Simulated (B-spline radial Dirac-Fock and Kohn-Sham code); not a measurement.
# Conversion-electron coefficients: Rg, 50 keV

Z = 111 (roentgenium), transition energy 50 keV. Model: a Dirac-Hartree-Slater potential of the neutral atom with a Latter tail (no hole, which puts coefficients of high multipoles low close above an edge), finite nucleus with surface currents. Program: a radial finite-basis atomic code. The K shell is not open to conversion at this energy. Subshells that would emit electrons below 1 keV are left out.

Input of the calculation (task.json; shells as n, l, electrons):

```json
{"items": [{
  "Z": 111,
  "q": 0,
  "cfg": [[1, 0, 2], [2, 0, 2], [2, 1, 6], [3, 0, 2], [3, 1, 6], [3, 2, 10], [4, 0, 2], [4, 1, 6], [4, 2, 10], [4, 3, 14], [5, 0, 2], [5, 1, 6], [5, 2, 10], [5, 3, 14], [6, 0, 2], [6, 1, 6], [6, 2, 10], [7, 0, 1]],
  "A": 282,
  "rrms": 6.0522,
  "do": "conversion",
  "gamma": [50],
  "edges": {"L1": 38000.61, "L2": 37086.94, "L3": 26697.9, "M1": 10181.9, "M2": 9717.98, "M3": 7206.49, "M4": 6457.88, "M5": 6022.15, "N1": 2901.13, "N2": 2670.86, "N3": 1955.09, "N4": 1590.48, "N5": 1473.1, "N6": 993.06, "N7": 958.4, "O1": 745.87, "O2": 642.37, "O3": 438.08, "O4": 285.31, "O5": 255.99, "O6": 75.68, "O7": 69.52, "P1": 132.18, "P2": 95.04}
}]}
```

Run with: `python xray2_run.py task.json out`

```tsv
subshell	electron energy (keV)	E2	E3	E4	M1	M3
L1	12.00	35.0	391	1960	173	44600
L2	12.91	798	25200	240000	30.9	1610
L3	23.30	500	14900	200000	0.379	303000
M1	39.82	13.9	368	5830	43.2	26300
M2	40.28	235	11900	271000	8.74	1770
M3	42.79	156	5610	109000	0.108	114000
M4	43.54	2.96	699	200000	0.0144	1570
M5	43.98	0.928	1420	198000	0.00641	2650
total		1910	69400	1.62e+06	277	560000
```

Question: For a pure M3 transition, what fraction of decays emits a photon?

Answer: 1/(1 + α) = 1.79e-06 with the total α = 560000; the total includes the outer subshells that are not listed.
